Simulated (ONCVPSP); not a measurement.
Pseudopotential generation for Pt: ONCV, Wu-Cohen, scalar-relativistic.

ONCVPSP 4.0.1 input, shortened (lines: element, Z, core and valence counts, functional; n l f; lmax; l rc ep ncon nbas qcut; lloc lpopt rc5 dvloc0; l nproj debl; icmod fcfact rcfact), Wu-Cohen, scalar-relativistic:

```
  Pt 78.00   12    2  -118130      upf
    1    0    2.00
    2    0    2.00
    2    1    6.00
    3    0    2.00
    3    1    6.00
    3    2   10.00
    4    0    2.00
    4    1    6.00
    4    2   10.00
    4    3   14.00
    5    0    2.00
    5    1    6.00
    5    2    9.00
    6    0    1.00
    2
    0    1.90    0.00    5    8    2.90
    1    1.55    0.44    3    6    5.50
    2    2.00    0.00    5   10    6.50
    4    3    1.55    1.00
    0    2    3.70
    1    2    2.10
    2    2    2.20
    0    0.00    0.00
```

All-electron outer shells of the reference configuration (Wu-Cohen, scalar-relativistic, ld1.x):

| shell | level (eV) | outermost node (bohr) | outermost maximum (bohr) |
| --- | --- | --- | --- |
| 5p | -56.04 | 0.53 | 0.98 |
| 5d | -6.16 | 0.57 | 1.26 |
| 6s | -5.70 | 1.14 | 2.38 |

Task: Does this generation succeed?

Result: No. ONCVPSP 4.0.1 stopped with "optimize: ERROR ps0norm > uunorm, code will stop": the continuity conditions at rc already need more norm inside rc than the all-electron wave has, so norm conservation cannot be met. It happened in the s channel.

Cost: the ONCVPSP run behind this lasted 0.34 s of wall time on one thread (processor not recorded).
